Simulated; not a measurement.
The mean radii <r> (bohr) of the occupied orbitals of an atom or ion are listed with their occupations. All-electron calculation, scalar-relativistic Kohn-Sham, r2SCAN, spin-polarised, spherical densities, finite nucleus; meta-GGA in the generalised Kohn-Sham scheme; Fermi nuclear charge, rms radius of each element as measured or else 0.836 A^(1/3) + 0.57 fm. Program: a radial shooting solver on a logarithmic mesh with Libxc functionals.

orbital  occ.      <r>
1s up       1  0.01161
1s down     1  0.01161
2s up       1  0.04869
2s down     1  0.04869
2p up       3  0.04691
2p down     3  0.04691
3s up       1   0.1260
3s down     1   0.1260
3p up       3   0.1328
3p down     3   0.1328
3d up       5   0.1217
3d down     5   0.1216
4s up       1   0.2701
4s down     1   0.2701
4p up       3   0.2955
4p down     3   0.2956
4d up       5   0.3054
4d down     5   0.3054
4f up       7   0.2946
4f down     7   0.2945
5s up       1   0.5474
5s down     1   0.5469
5p up       3   0.6216
5p down     3   0.6210
5d up       5   0.7136
5d down     5   0.7131
6s up       1    1.185
6s down     1    1.188
6p up       3    1.490
6p down     3    1.483
5f up       7   0.9812
5f down     5   0.9824
7s up       1    3.091
6d up       1    2.423
7p up       1    4.070

Name the element and its charge. Open shells, if any, are filled with parallel spins first.

Answer. Z = 102, nobelium, charge +1: No+ in [Rn] 5f12 6d1 7s1 7p1. The 1s radius gives Z: for a bare nucleus <r> = (2 gamma + 1)/(2Z) with gamma = sqrt(1 - (Z/c)^2), 0.01145 bohr for Z = 102, and screening makes it slightly larger (0.01161 here). The occupations add up to 101, and the charge is Z minus that.

Time and hardware: the run behind this needed 0.36 s of wall time on one thread of Arm Neoverse V2. The host was shared with other jobs, which can slow a run.
